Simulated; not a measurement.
`[SiH3]N([SiH3])B(Cl)Cl` + `N=C=O` → `O=C=NB(Cl)Cl` + `[SiH3]N[SiH3]`  (ligand exchange at a B–N bond)

Isolated molecules relaxed with PBE0-D4/def2-TZVP; ΔE leaves out vibrations. CCSD(T)/CBS adds triple-zeta CCSD(T) − MP2 to the extrapolated MP2 energy (def2 sets, frozen cores). This one scheme is used for every species. DFT in def2-TZVPP. B3LYP here is the variant with VWN-RPA as its local correlation; programs differ in this. HSE06 is defined as in plane-wave codes. One conformer a species, not always the lowest.

```
             level  ΔE (kJ/mol)  difference from CCSD(T)/CBS
       LDA (SPW92)         19.5                         -0.4
        r2SCANh-D4         12.4                         -7.5
          BHLYP-D4         11.6                         -8.3
           ωB97X-V         14.9                         -5.0
               PBE          6.7                        -13.2
              PBE0          7.0                        -12.9
             B3LYP         -2.8                        -22.7
             HSE06          6.9                        -13.0
             BHLYP         -1.7                        -21.6
RPA@PBE/def2-TZVPP         19.4                         -0.5
       CCSD(T)/CBS         19.9                            0
```

Largest T1 diagnostic among the species: 0.018.

In def2-TZVPP, CCSD(T) changes the Hartree–Fock value by +27.4 kJ/mol (the triples alone add +4.1 kJ/mol) and MP2 changes it by +27.9 kJ/mol. At CCSD(T), def2-SVP lies −3.8 kJ/mol from the extrapolated value and def2-TZVPP −1.9 kJ/mol. Leaving LDA and LC-ωPBE aside and taking each functional with its dispersion term where it has one, the values, not all of them listed here, spread over 11.6 kJ/mol, from B2PLYP to ωB97M-V. LDA lies +12.9 kJ/mol from PBE without D4.

CCSD(T)/CBS has its own doubt, a few kJ/mol and more with outer-core shells, so smaller differences from it don't rank the levels.

Wall-clock times of runs on species here (4 to 12 atoms): CCSD(T)/def2-SVP single point (4 runs), 0.55 to 9.5 s each; LC-wPBE/def2-TZVPP single point (3 runs), 1.6 to 4.4 s each; wB97M-V/def2-TZVPP single point (4 runs), 4.3 to 18 s each; PBE0-D4/def2-TZVP vibrational analysis (4 runs), 16 s to 5 min each. They ran on 2 to 4 threads of AMD EPYC 7R32 or Arm Neoverse V2 (where recorded). Some hosts were shared, and the program was a development build.
